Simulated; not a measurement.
A set of 12 reactions (group exchange), with CCSD(T)/CBS values in kJ/mol:

```
                                                                                              reaction      ΔE
                                                  `O[BH][SbH2]` + `CS[SiH3]` → `CS[SiH2]BO` + `[SbH3]`    29.5
                                                     `N=C(Cl)[SeH]` + `C1CO1` → `[SeH]C1CO1` + `N=CCl`     8.8
                                                       `[SiH3]CSCS` + `CBNC` → `CNB(C)[SiH3]` + `CSCS`     6.5
                                     `N[SiH](N)[GeH3]` + `N=C(O)Cl` → `N[SiH](N)O` + `N=[C](Cl)[GeH3]`  -117.0
                               `N[SiH2][GaH2]` + `[SiH3]CC[SiH3]` → `[SiH3]CC[SiH2][SiH2][GaH2]` + NH₃     0.5
                                           `N[SiH2][GaH2]` + `CC(=O)F` → `CC(=O)[SiH2]N` + `[F][GaH2]`   -70.4
                     `C[O][Sn]([F])([F])[c]1ccccc1` + `NCS` → `C[O][Sn]([NH2])([F])[F]` + `SCc1ccccc1`   -54.1
`[GeH3][SiH2][GeH2][SiH2][GeH2][GeH3]` + `C=NC` → `C/N=[CH]\[GeH3]` + `[SiH3][GeH2][SiH2][GeH2][GeH3]`    50.7
                               `BO[SiH]([SiH3])Cl` + `C1C[SiH2]1` → `BC1C[SiH2]1` + `O[SiH]([SiH3])Cl`    67.2
                                       `N[SiH]([SiH3])[SiH3]` + `C=O` → `O=C[SiH]([SiH3])[SiH3]` + NH₃    45.7
                        `C=C([SiH3])[O][AlH][F]` + `CC[SiH2]N` → `CC[SiH](N)[SiH3]` + `C=C[O][AlH][F]`    -4.9
                                            `C[B]([GeH3])[SeH]` + `C#CC` → `C#CC[SeH]` + `C[BH][GeH3]`   156.9
```

Calculated with an electronic-structure code (gas phase, PBE0-D4/def2-TZVP geometries, no zero-point term in ΔE). CCSD(T)/CBS is the MP2 limit (def2-TZVPP, def2-QZVPP) plus CCSD(T) − MP2 in def2-TZVPP, frozen cores. This one scheme is used for every species. Functionals use def2-TZVPP. B3LYP here is the variant with VWN-RPA as its local correlation; programs differ in this. def2 core potentials past Kr. For Ga, Ge, Sb, Se, Sn outer-core shells are correlated without core-valence functions, which leaves a few kJ/mol of doubt a bond. Scalar relativity is left out up to krypton. One conformer a species, not always the lowest. Close contacts that the SMILES don't draw, and that count in the energies: H···Ga 2.03 Å in `[SiH3]CC[SiH2][SiH2][GaH2]`.

(1) Give the mean, mean absolute and largest difference (level minus CCSD(T)/CBS, kJ/mol) for: PBE-D4, PBE0-D4, B3LYP-D4, B2PLYP, PBE, PBE0, B3LYP, HF/def2-TZVPP, MP2/def2-TZVPP, SCS-MP2/def2-TZVPP, HF/def2-QZVPP, SCS-MP2/def2-QZVPP, MP2/CBS(def2), CCSD/CBS(def2). (Best estimate.)

The largest T1 diagnostic in the set is 0.016, for `O=C[SiH]([SiH3])[SiH3]` (customary mark 0.02).

CCSD(T)/CBS is a level of theory with its own doubt, and the functionals carry their triple-zeta basis error, so these figures describe this set and don't rank the functionals.

Answers

(1) The program gave:
```
             level  mean  mean absolute  largest
            PBE-D4  -0.8           12.2     35.1
           PBE0-D4   0.7            9.4     29.4
          B3LYP-D4   1.5            4.6     14.1
            B2PLYP   2.5            4.4     21.9
               PBE   0.5           10.4     35.2
              PBE0   1.9            7.7     29.3
             B3LYP   3.5            7.7     31.5
     HF/def2-TZVPP   7.8           13.8     63.9
    MP2/def2-TZVPP   0.9            3.4     -5.0
SCS-MP2/def2-TZVPP   1.6            5.5     17.5
     HF/def2-QZVPP   7.6           14.5     66.1
SCS-MP2/def2-QZVPP   1.4            6.3     18.4
     MP2/CBS(def2)   0.9            4.8      8.5
    CCSD/CBS(def2)   1.1            2.2      9.5
```

Wall times of runs on species here (4 to 20 atoms): PBE-D4/def2-TZVPP single point (46 runs), 0.4 to 7 s each on 2 to 6 threads, plus one NVIDIA H100 GPU for 6 of the runs; PBE0-D4/def2-TZVPP single point (46 runs), 0.35 to 8 s each on 2 to 6 threads, plus one NVIDIA H100 GPU for 6 of the runs; CCSD(T)/def2-QZVPP single point (4 runs), 7 to 10 s each on 2 threads, plus one NVIDIA H100 GPU for one of the runs; MP2/def2-QZVPP single point (40 runs), 6 to 41 s each on 2 to 6 threads, plus one NVIDIA H100 GPU for 7 of the runs; CCSD(T)/def2-TZVPP single point (46 runs), 1 s to 17 min each on 2 to 6 threads, plus one NVIDIA H100 GPU for 7 of the runs; PBE0-D4/def2-TZVP vibrational analysis (33 runs), 3.5 s to 4.3 min each on 2 to 4 threads, plus one NVIDIA H100 GPU for 3 of the runs. They ran on various AMD EPYC, Arm Neoverse and Intel Xeon processors (where recorded). Some hosts and some GPUs were shared with other jobs. The program was a development build.
